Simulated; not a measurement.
Cu(THT)(vinyl) (C6H11CuS), relaxed as a singlet with RKS PBE-D4/def2-SVP, starting from the GFN2-xTB geometry. Force threshold 0.02 eV/Å.

The relaxation made no stability test and no search for a lower SCF solution.

Start:

```tsv
atom	x (Å)	y (Å)	z (Å)
Cu1	-0.5148	1.1369	-1.0307
S2	-0.6961	-1.1182	-0.7679
C3	-1.1529	-1.2712	1.0157
C4	0.0329	-1.9289	1.7050
C5	1.2844	-1.3963	1.0151
C6	1.0521	-1.6067	-0.4700
H7	-2.0622	-1.8660	1.0716
H8	-1.3469	-0.2730	1.4038
H9	0.0291	-1.6998	2.7703
H10	-0.0180	-3.0125	1.5823
H11	1.4023	-0.3309	1.2260
H12	2.1825	-1.9189	1.3446
H13	1.7005	-1.0076	-1.1039
H14	1.1379	-2.6582	-0.7453
C15	-0.3388	3.0636	-1.2127
C16	-0.8288	3.8547	-2.1651
H17	0.2287	3.6313	-0.4601
H18	-1.4132	3.4716	-2.9921
H19	-0.6787	4.9301	-2.1867
```

(1) Estimate the energy that the relaxation releases and the steps that it takes.

(2) Does the start keep its bonding?

(3) Predict the relaxed structure.

Results:

(1) 14.2 kJ/mol, in 11 steps; 21 s on 4 threads of INTEL XEON PLATINUM 8581C on a shared host. No frequencies were taken in this run, so the end may be a saddle point.

(2) By distances, no bond broke or formed. The bond that changes most is Cu1–C15, from 1.94 to 1.88 Å (atoms count from 1).

(3) 
```csv
atom,x (Å),y (Å),z (Å)
Cu1,-0.529,1.076,-0.991
S2,-0.758,-1.152,-0.835
C3,-1.208,-1.291,0.977
C4,0.044,-1.807,1.699
C5,1.268,-1.283,0.938
C6,1.019,-1.603,-0.534
H7,-2.078,-1.969,1.066
H8,-1.506,-0.279,1.314
H9,0.040,-1.486,2.761
H10,0.050,-2.918,1.692
H11,1.356,-0.182,1.062
H12,2.213,-1.744,1.295
H13,1.640,-1.016,-1.237
H14,1.140,-2.684,-0.755
C15,-0.296,2.943,-1.080
C16,-0.750,3.740,-2.075
H17,0.256,3.469,-0.271
H18,-1.313,3.350,-2.943
H19,-0.587,4.838,-2.084
```
Bond lengths: 4 × C–C 1.35 to 1.53 Å; 2 × C–S 1.86 to 1.87 Å; 1 × C–Cu 1.88 Å; 1 × Cu–S 2.25 Å; 11 × C–H 1.11 Å.

Hardware used: 4 threads of Intel Xeon Platinum 8581C. The machine was shared, and the program was a development build.
